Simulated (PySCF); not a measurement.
**Spinor energies of Bk⁸⁵⁺ (berkelium, charge +85)**

Start: [Ne] 3s2. Calculated with PySCF 2.14 in an even-tempered Gaussian basis (17 s from 37 bohr⁻², ratio 2.4; 15 p from 48 bohr⁻², ratio 2.4; 4 d from 150 bohr⁻², ratio 2.6; 4 f from 230 bohr⁻², ratio 2.6): generalised Hartree-Fock with the X2C-1e Hamiltonian and a Gaussian nucleus; one run each with spin-orbit coupling (SO) switched off, then screened by Boettger's factors.

```
spinor shell  electrons  ε, spin-free (eV)  ε, screened SO (eV)  weight of nominal j (screened SO)  rms radius, screened SO (bohr)
       1s1/2          2          -141315.2            -141233.0                              1.000                          0.0140
       2s1/2          2           -33857.0             -33836.3                              1.000                          0.0562
       2p1/2          2           -29219.1             -33052.9                              1.000                          0.0468
       2p3/2          4           -29219.1             -27929.0                              1.000                          0.0566
       3s1/2          2           -13738.6             -13734.8                              1.000                           0.136
```

```json
{"quantity": "E (hartree)", "spin-free": "-21498.84148", "screened SO": "-21593.97286"}
{"quantity": "M_J", "spin-free": "0", "screened SO": "0"}
{"quantity": "⟨J²⟩", "spin-free": "0.000", "screened SO": "0.000"}
{"quantity": "⟨L²⟩", "spin-free": "0.000", "screened SO": "0.126"}
{"quantity": "⟨S²⟩", "spin-free": "0.000", "screened SO": "0.126"}
```

Breit and QED terms are absent; they matter most for the inner s and p1/2 levels.

Densities and radii are taken from the X2C orbitals without a picture-change correction, which distorts them close to the nucleus.

Without spin-orbit coupling the j labels of p, d and f shells carry no meaning; the spin-free column gives the mean over the occupied spinors of each nl shell.
